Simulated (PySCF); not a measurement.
Compound: C4H4FNSe.
SMILES: `C[Se]/C(F)=C/C#N`

The closed-shell SCF was solved with PySCF and density fitting under several settings on one GFN2-xTB geometry (grid level 2 and gas phase unless stated).

```tsv
settings	basis functions	SCF cycles	E (Eh)	HOMO (eV)	LUMO (eV)	dipole (D)
PBE0/pcSseg-1	163	13	-2710.0134	-6.93	-1.38	5.70
PBE0/def2-SVPD	196	13	-2709.7932	-6.93	-1.48	5.70
B97-2/cc-pVDZ	131	13	-2711.4453	-6.52	-1.18	5.44
PBE0/aug-pcSseg-1, grid level 1, damping 0.2 at the start, DIIS from the seventh cycle	242	20	-2710.0291	-6.93	-1.46	5.71
PBE0/pcSseg-1, fitting basis def2-universal-jkfit	163	11	-2710.0135	-6.93	-1.38	5.70
```

Q: Estimate the rows for these settings: (1) LDA/cc-pVDZ; (2) PBE0/def2-SVPD, IEF-PCM cyclohexane.

A: 
```json
{"settings": "LDA/cc-pVDZ", "basis functions": "131", "SCF cycles": "15", "E (Eh)": "-2705.0038", "HOMO (eV)": "-5.78", "LUMO (eV)": "-2.13", "dipole (D)": "5.49"}
{"settings": "PBE0/def2-SVPD, IEF-PCM cyclohexane", "basis functions": "196", "SCF cycles": "12", "E (Eh)": "-2709.7983", "HOMO (eV)": "-6.83", "LUMO (eV)": "-1.44", "dipole (D)": "6.46"}
```

Q: Over all rows, what range does the HOMO–LUMO gap span?

A: From 3.65 eV to 5.55 eV.

Q: Compare two rows with the functional PBE0: PBE0/pcSseg-1 and PBE0/def2-SVPD. Which energy is lower, and by how much?

A: PBE0/pcSseg-1 (163 functions) lies 0.2202 Eh or 138 kcal/mol below PBE0/def2-SVPD (196 functions). The smaller set gives the lower energy; the two sets aren't nested, so the variational bound doesn't order them by size.

Cycle counts include a coarse-grid stage where the run had one. One conformer (not necessarily the lowest) at the GFN2-xTB geometry, without vibrations or thermal averaging.

Shape of the structure used: `[CH3:1][Se:2]/[C:3]([F:4])=[CH:5]/[C:6]#[N:7]`: C1–Se2–C3–F4 0°.

Timing: 7 timed runs behind this (inputs of 11 atoms) took 12 to 96 s of wall time each (median 29 s), on one thread of Arm Neoverse V1 (where recorded). Of these: TDDFT B97-2/cc-pVDZ, 23 s; PBE0/aug-pcSseg-1 NMR shielding, 29 s; PBE0/def2-SVPD indirect spin-spin coupling, 39 s; PBE0/pcSseg-1 NMR shielding, 84 s; TDDFT PBE0/def2-SVPD, 96 s. The times give a sense of scale, and aren't a controlled comparison. Some hosts were shared with other jobs.
